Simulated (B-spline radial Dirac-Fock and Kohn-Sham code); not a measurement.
The computed values come from a radial finite-basis atomic code: Dirac-Fock ΔSCF + Breit + QED. The model has no electron correlation.

Question: An atom or ion in its tabulated ground configuration has these computed binding energies (the last is its least bound level). Which is it?

```
level  binding energy (eV)
   1s              88326.9
2p3/2              13361.1
   3s               4178.2
3p3/2               3391.5
4d5/2                728.1
   5s                439.8
   5p                370.5
```

Answer: Pb¹⁵⁺: Z = 82 with 67 electrons, [Kr] 4d10 4f14 5s2 5p5. The hydrogen-like estimate √(E/Ry) = 80.6 for the K level lies 1.4 below Z (screening lowers it, relativity raises it); the outermost level, at 370.5 eV, points to the charge.

Question: An atom or ion in its tabulated ground configuration has these computed binding energies (the last is its least bound level). Which is it?

```
level  binding energy (eV)
   1s               8004.4
   2s               1225.0
2p1/2               1091.0
   3s                351.2
   3p                305.9
```

Answer: Co¹⁰⁺: Z = 27 with 17 electrons, [Ne] 3s2 3p5. The hydrogen-like estimate √(E/Ry) = 24.3 for the K level lies 2.7 below Z; the outermost level, at 305.9 eV, points to the charge.

Question: An atom or ion in its tabulated ground configuration has these computed binding energies (the last is its least bound level). Which is it?

```
level  binding energy (eV)
    K              98305.8
   L1              21980.2
   L2              21330.3
   L3              18862.0
   M1               8563.3
   M3               7655.6
 M4,5               7268.9
```

Answer: Po⁶⁵⁺: Z = 84 with 19 electrons, [Ar] 3d1. The hydrogen-like estimate √(E/Ry) = 85.0 for the K level lies 1.0 above Z (screening lowers it, relativity raises it); the outermost level, at 7268.9 eV, points to the charge.

Question: Identify the element and charge state from the binding energies below (tabulated ground configuration; the least bound level is included).

| level | binding energy (eV) |
| --- | --- |
| 1s | 104982.4 |
| 2s | 25589.5 |
| 2p | 23362.2 |

Answer: At⁷⁸⁺: Z = 85 with 7 electrons, [He] 2s2 2p3. The hydrogen-like estimate √(E/Ry) = 87.8 for the K level lies 2.8 above Z (screening lowers it, relativity raises it); the outermost level, at 23362.2 eV, points to the charge.

Question: An atom or ion in its tabulated ground configuration has these computed binding energies (the last is its least bound level). Which is it?

| level | binding energy (eV) |
| --- | --- |
| 1s | 140616.3 |
| 2s | 29003.0 |
| 3p1/2 | 8738.6 |
| 4s | 3867.0 |
| 4p1/2 | 3674.2 |
| 4d5/2 | 2898.8 |
| 4f | 2534.0 |

Answer: Es⁴⁸⁺: Z = 99 with 51 electrons, [Kr] 4d10 4f5. The hydrogen-like estimate √(E/Ry) = 101.7 for the K level lies 2.7 above Z (screening lowers it, relativity raises it); the outermost level, at 2534.0 eV, points to the charge.
